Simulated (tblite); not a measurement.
C5H5F3N (doublet state).
Atom-mapped SMILES: `[F:1][C:2]([F:3])([F:4])[C@@H:5]1[CH:6]=[C:7][CH2:8][NH:9]1` (hydrogens: H10 on C5; H11 on C6; H12, H13 on C8; H14 on N9)

All values are computed: GFN2-xTB (tblite) harmonic vibrations without scaling, gas phase. This tight-binding method is rough: wavenumbers can miss measured ones by several per cent, in bad cases by 10 to 20. Open shells enter through the occupations alone, without spin polarisation, and single modes of such species can be off by tens of per cent.

Harmonic wavenumbers (cm⁻¹): 50.2, 70.8, 163.3, 205.0, 308.0, 347.9, 388.4, 468.8, 514.4, 578.9, 664.2, 729.7, 742.8, 786.0, 828.3, 943.4, 961.2, 990.8, 1027.9, 1041.7, 1078.0, 1099.9, 1126.9, 1147.0, 1157.9, 1175.9, 1243.5, 1262.0, 1319.2, 1449.9, 1699.3, 2888.4, 2905.5, 2946.0, 3177.6, 3404.5.

A = 3151, B = 1371, C = 1217 MHz; mass 136.037 u (most abundant isotopes); point group C1, symmetry number 1; spin multiplicity 2.

**Question.** Zero-point energy?

**Answer.** ½Σν̃ = 20447 cm⁻¹ = 244.60 kJ/mol.

**Question.** Give the ideal-gas entropy at 500 K and 1 bar in the rigid-rotor, harmonic-oscillator model (classical rotation).

**Answer.** Translation 180.87, rotation 125.71, vibration 156.02, spin (R ln 2) 5.76: S = 468.4 J/(mol K).

**Question.** And Cp and H(500 K) − H(0)?

**Answer.** Cp = 195.74 J/(mol K), of which vibrations give 162.49 (their classical limit is 36 R = 299.3); H(500 K) − H(0) = 57.64 kJ/mol without the zero-point energy, 41.01 from vibrations.

**Question.** What must be added to the electronic energy to get the Gibbs energy at 500 K and 1 bar?

**Answer.** ZPE + [H(500 K) − H(0)] − T·S = 244.60 + 57.64 − 234.18 = 68.06 kJ/mol.

**Question.** Blend soft modes into free rotors: weight 1/[1 + (100 cm⁻¹/ν̃)⁴] for the oscillator and the rest for a rotor with moment μB/(μ + B), μ = h/(8π²ν), B = 10⁻⁴⁴ kg m². What vibrational entropy results?

**Answer.** 143.79 J/(mol K) in place of 156.02, which changes −T·S at 500 K by +6.11 kJ/mol.

Hindered rotation and anharmonicity are outside this model. The structure is chiral; the term R ln 2 for an equal mix with its mirror image is left out.

Hardware: an Arm Neoverse V1 with one thread, shared host with 32 logical CPUs at a one-minute load of 28. Cost: 0.44 s of wall time. This covers the Hessian and the dipole derivatives.
